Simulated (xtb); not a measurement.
The aim was a calculation of C$_{6}$H$_{13}$BO$_{2}$, triplet, at the geometry of the source list (a higher spin typed on purpose: for a closed-shell molecule this is an excited state) with GFN2-xTB in xtb 6.7.1.

Here is a job for xtb.
```
$ xtb mol.xyz --gfn 2 --chrg 0 --uhf 2 --json

# file mol.xyz
21

C    -1.74100000    0.14790000    0.87670000
C    -0.73420000    0.17360000   -0.27980000
C    -1.11520000   -0.90550000   -1.29170000
O    -0.84600000    1.45790000   -0.89890000
B     0.23980000    2.19760000   -0.57270000
O     1.16880000    1.50510000    0.12750000
C     0.76720000    0.13510000    0.20020000
C     0.97620000   -0.37300000    1.62570000
C     1.68520000   -0.64730000   -0.74660000
H    -2.73590000    0.31720000    0.47170000
H    -1.52780000    0.94630000    1.58300000
H    -1.72560000   -0.80950000    1.38870000
H    -2.16030000   -0.77830000   -1.56210000
H    -0.52370000   -0.82320000   -2.19740000
H    -0.98180000   -1.89250000   -0.85870000
H     0.36130000    3.31530000   -0.86530000
H     0.45630000    0.24960000    2.34620000
H     0.63340000   -1.40100000    1.71430000
H     1.60370000   -0.25880000   -1.75880000
H     2.71370000   -0.51380000   -0.41920000
H     1.44740000   -1.70690000   -0.74000000
```

It wrote (shortened):

```
   ID    Z sym.   atoms
    1    6 C      1-3, 7-9
    2    8 O      4, 6
    3    5 B      5
    4    1 H      10-21

           -------------------------------------------------
          |                Calculation Setup                |
           -------------------------------------------------

           -------------------------------------------------
          |                 G F N 2 - x T B                 |
           -------------------------------------------------

          ...................................................
          :                      SETUP                      :
          :.................................................:
          :  # basis functions                  48          :
          :  # atomic orbitals                  48          :
          :  # shells                           30          :
          :  # electrons                        51          :
          :  max. iterations                   250          :
          :  Hamiltonian                  GFN2-xTB          :
          :  restarted?                      false          :
          :  GBSA solvation                  false          :
          :  PC potential                    false          :
          :  electronic temp.          300.0000000     K    :
          :  accuracy                    1.0000000          :
          :  -> integral cutoff          0.2500000E+02      :
          :  -> integral neglect         0.1000000E-07      :
          :  -> SCF convergence          0.1000000E-05 Eh   :
          :  -> wf. convergence          0.1000000E-03 e    :
          :  Broyden damping             0.4000000          :
          :  net charge                          0          :
          :  unpaired electrons                  2          :
          ...................................................

 iter      E             dE          RMSdq      gap      omega  full diag
   1    -28.4670937 -0.284671E+02  0.554E+00    6.56       0.0  T
   2    -28.6377894 -0.170696E+00  0.334E+00    4.10       1.0  T
   3    -28.6428761 -0.508672E-02  0.152E+00    5.57       1.0  T
   4    -28.6480990 -0.522292E-02  0.441E-01    4.83       1.0  T
   5    -28.6509797 -0.288068E-02  0.183E-01    5.21       1.0  T
   6    -28.6511146 -0.134895E-03  0.378E-02    5.11       1.0  T
   7    -28.6511166 -0.201356E-05  0.166E-02    5.10       1.3  T
   8    -28.6511187 -0.204479E-05  0.579E-03    5.09       3.8  T
[...]
         :: total energy             -28.343860783233 Eh    ::
[...]
 ---------------------------------------------------------------------------
     1   6 C    3.994 --     2 C    0.991    11 H    0.983    12 H    0.983
                            10 H    0.982
     2   6 C    3.937 --     3 C    0.996     1 C    0.991     4 O    0.955
                             7 C    0.883
     3   6 C    3.993 --     2 C    0.996    15 H    0.984    14 H    0.981
                            13 H    0.978
     4   8 O    2.268 --     5 B    1.163     2 C    0.955
     5   5 B    3.353 --     6 O    1.182     4 O    1.163    16 H    0.953
     6   8 O    2.269 --     5 B    1.182     7 C    0.950
     7   6 C    3.938 --     8 C    1.058     9 C    0.983     6 O    0.950
                             2 C    0.883
     8   6 C    3.179 --     7 C    1.058    18 H    0.983    17 H    0.982
     9   6 C    3.994 --    21 H    0.983    19 H    0.983     7 C    0.983
                            20 H    0.983
    10   1 H    0.997 --     1 C    0.982
    11   1 H    0.998 --     1 C    0.983
    12   1 H    0.998 --     1 C    0.983
    13   1 H    0.996 --     3 C    0.978
    14   1 H    0.997 --     3 C    0.981
    15   1 H    0.998 --     3 C    0.984
    16   1 H    0.993 --     5 B    0.953
    17   1 H    0.997 --     8 C    0.982
    18   1 H    0.998 --     8 C    0.983
    19   1 H    0.998 --     9 C    0.983
    20   1 H    0.996 --     9 C    0.983
    21   1 H    0.998 --     9 C    0.983
 ---------------------------------------------------------------------------

Topologies differ in total number of bonds
Writing topology from bond orders to xtbtopo.mol

molecular dipole:
                 x           y           z       tot (Debye)
 q only:       -0.304      -0.814      -0.028
   full:       -0.476      -0.961      -0.024       2.728
molecular quadrupole (traceless):
                xx          xy          yy          xz          yz          zz
 q only:       -0.096      -0.374      -0.829      -2.503       1.315       0.925
  q+dip:       -0.306      -0.619      -1.730      -3.687       1.836       2.036
   full:       -0.319      -0.677      -1.876      -4.075       2.071       2.195

           -------------------------------------------------
          | TOTAL ENERGY              -28.343860783233 Eh   |
          | GRADIENT NORM               0.061558201594 Eh/α |
          | HOMO-LUMO GAP               5.093538744660 eV   |
           -------------------------------------------------

normal termination of xtb
```

Problem. Why isn't this the intended calculation, and what should change?

Solution. The line of atom 18 (H) was lost. That leaves the radical C$_{6}$H$_{12}$BO$_{2}$ with 51 valence electrons, an odd count that cannot form a triplet: although the setup prints 2 unpaired electrons, xtb occupied the orbitals as a doublet. The run ends without an error, but with the wrong result: -28.34386 Eh for this doublet against -28.66772 Eh for the correct input, the triplet with one atom more. Signs: gap 5.09 eV in place of 2.64 eV; gradient norm 0.062 Eh/bohr in place of 0.218 Eh/bohr. Mend: put the missing hydrogen line back.
```diff
 # file mol.xyz
-21
+22
@@
 H     0.45630000    0.24960000    2.34620000
+H     2.03870000   -0.33580000    1.85710000
```
